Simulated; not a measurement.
`C1[NH][Zn][Te]1` → C• + 3 H• + N• + Te• + Zn (atom)  (atomization)

Gas-phase electronic energies from the program, PBE0-D4/def2-TZVP geometries. CCSD(T)/CBS is the MP2 limit (def2-TZVPP, def2-QZVPP) plus CCSD(T) − MP2 in def2-TZVPP, frozen cores. This one scheme is used for every species, atoms too. Functionals use def2-TZVPP. No spin–orbit coupling; open shells (•) take unrestricted orbitals. Spin–orbit coupling would lower the free atoms: a little for C; strongly for Te. Elements past krypton have def2 core potentials. For Te outer-core shells are correlated without core-valence functions, so the limit isn't a true one: a few kJ/mol of doubt a bond, and 10 to 20 or more in all where bonds break to atoms. Scalar relativity is left out up to krypton.

```json
{"level": "ωB97M-V", "ΔE (kcal/mol)": "471.8"}
{"level": "r2SCANh", "ΔE (kcal/mol)": "472.1"}
{"level": "CCSD(T)/def2-TZVPP", "ΔE (kcal/mol)": "457.6"}
{"level": "HF/def2-QZVPP", "ΔE (kcal/mol)": "290.0"}
```

(1) What does CCSD(T)/CBS give? (An estimate is asked.)

Largest T1 diagnostic among the species: 0.017.

Results:

(1) The program gave: +479.2 kcal/mol. The listed levels differ from it by -7.4, -7.1, -21.6, -189.2 kcal/mol.

At CCSD(T), def2-SVP lies −45.9 kcal/mol from the extrapolated value and def2-TZVPP −21.6 kcal/mol: correlation converges slowly with the basis, and small sets miss more of it in the bonded molecule than in its fragments. From r2SCAN to r2SCAN0 (25 % exact exchange), in def2-TZVPP and without D4, ΔE moves by −13.4 kcal/mol: exact exchange takes away binding that semilocal exchange gives to molecules. The D4 term adds +7.5 kcal/mol with B3LYP and +3.8 kcal/mol with PBE0; it sums over pairs of atoms, weighted by their polarisabilities, and B3LYP, whose exchange is more repulsive, gets the larger term.

B3LYP here is the variant with VWN-RPA as its local correlation; programs differ in this.

For atomizations the MP2-based limit and the directly extrapolated one differ by several kJ/mol either way, and by 10 to 25 for some Ge, Se and Sn compounds, so smaller differences from it don't rank the levels.

Wall times of runs on species here (7 atoms): PBE0-D4/def2-TZVPP single point, 3.1 s; B97M-V/def2-TZVPP single point, 7.5 s; wB97M-V/def2-TZVPP single point, 12 s; PBE0-D4/def2-TZVP relaxation, 67 s; PBE0-D4/def2-TZVP vibrational analysis, 1.9 min. They ran on 4 threads of Intel Xeon Platinum 8259CL. The hosts were shared, and the program was a development build.
